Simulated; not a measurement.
All-electron atom: the americium ion Am+ in [Rn] 5f7 7s1.

Calculated with a radial shooting solver on a logarithmic mesh with Libxc functionals: scalar-relativistic Kohn-Sham, PBE, spin-polarised, spherical densities, point nucleus; open shells are filled with parallel spins first (spin-orbit coupling, left out, can overturn this in heavy ions).

Energy parts (hartree):
part                       energy
total                 -30390.4457
kinetic                36321.8907
electron-nucleus      -77451.0744
Hartree                11239.3968
exchange-correlation    -500.6588

Orbitals (lengths in bohr, moments of r in powers of bohr):
| orbital | occ. | eigenvalue (hartree) | <1/r> |
|---|---|---|---|
| 1s up | 1 | -4618.173 | 130.7 |
| 1s down | 1 | -4618.172 | 130.7 |
| 2s up | 1 | -874.3212 | 30.79 |
| 2s down | 1 | -874.3204 | 30.79 |
| 2p up | 3 | -717.1080 | 25.17 |
| 2p down | 3 | -717.1073 | 25.17 |
| 3s up | 1 | -223.1522 | 11.31 |
| 3s down | 1 | -223.1259 | 11.31 |
| 3p up | 3 | -179.8869 | 9.737 |
| 3p down | 3 | -179.8591 | 9.738 |
| 3d up | 5 | -144.4031 | 8.999 |
| 3d down | 5 | -144.3814 | 9.000 |
| 4s up | 1 | -58.04873 | 4.942 |
| 4s down | 1 | -58.03158 | 4.941 |
| 4p up | 3 | -43.94569 | 4.305 |
| 4p down | 3 | -43.93155 | 4.304 |
| 4d up | 5 | -30.46132 | 3.888 |
| 4d down | 5 | -30.44568 | 3.888 |
| 4f up | 7 | -16.40554 | 3.548 |
| 4f down | 7 | -16.38029 | 3.548 |
| 5s up | 1 | -13.21954 | 2.248 |
| 5s down | 1 | -13.13516 | 2.256 |
| 5p up | 3 | -8.80817 | 1.927 |
| 5p down | 3 | -8.69628 | 1.935 |
| 5d up | 5 | -4.35285 | 1.605 |
| 5d down | 5 | -4.21462 | 1.614 |
| 6s up | 1 | -2.14579 | 0.9567 |
| 6s down | 1 | -2.00428 | 0.9457 |
| 6p up | 3 | -1.10809 | 0.7461 |
| 6p down | 3 | -0.99797 | 0.7300 |
| 5f up | 7 | -0.36789 | 1.021 |
| 7s up | 1 | -0.34830 | 0.3409 |
| 7s down | 0 | -0.29268 | 0.3356 |
| 6d up | 0 | -0.26732 | 0.4276 |
| 5f down | 0 | -0.22793 | 0.9889 |
| 7p up | 0 | -0.19702 | 0.2460 |

The highest occupied level is 7s up at -9.478 eV. Summed over all electrons, <r^2> = 71.93 bohr^2, which gives a Langevin (diamagnetic) susceptibility term of -57 x 10^-6 cm^3/mol.

Timing: the run behind this took 0.61 s of wall time on one thread (processor not recorded).
